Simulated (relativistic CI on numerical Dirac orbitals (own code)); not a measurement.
These numbers are calculated, not measured: Dirac-Coulomb-Breit CI, separate exchange-only KLI orbitals for each configuration, model QED (radiative potential, 1s self-energy scaled to tabulated hydrogen-like ionisation energies up to Z = 110 and extrapolated), unscaled Slater integrals (own radial code, finite nucleus).

The strongest absorption lines from the ground level of an ion, among the configurations computed and to levels below about 5850 eV (vacuum wavelength in Å, gf): 2.1663 (1), 2.1695 (1.1), 2.1900 (1.3), 2.1941 (1.3), 2.1970 (1.4), 2.3663 (1.1), 9.4292 (1.9), 9.7981 (1.3).

Which ion is it?
A. Mt LXXXV
B. Ts XCI
C. Ts XCIII
D. Md LXXVII

C. Ts XCIII has 25 electrons and the ground level 3s²3p⁶3d⁷ ⁴F9/2; the strongest line goes to 3s²3p⁵3d⁸ ²F°7/2. The pattern of lines fixes the number of electrons, and along that sequence the line energies rise steadily with the charge (about as its square where n changes within one kind of shell, about linearly where n is kept but much faster in heavy ions where fine structure, which grows about as Z⁴, sets the gap, and irregularly where shells cross), which fixes Z. Configurations outside the model, such as inner-shell arrays, can give stronger lines. At this charge energies of transitions that change n are usually good to better than 1 %, and those within a shell (Δn = 0) to a few per cent.

LS names give the leading component of a level, which can be under half, so a name can repeat, a term be missing and a line seem to break the LS rules.

Time and hardware: the run behind this took 1.1 s (wall time) on one thread (processor not recorded).
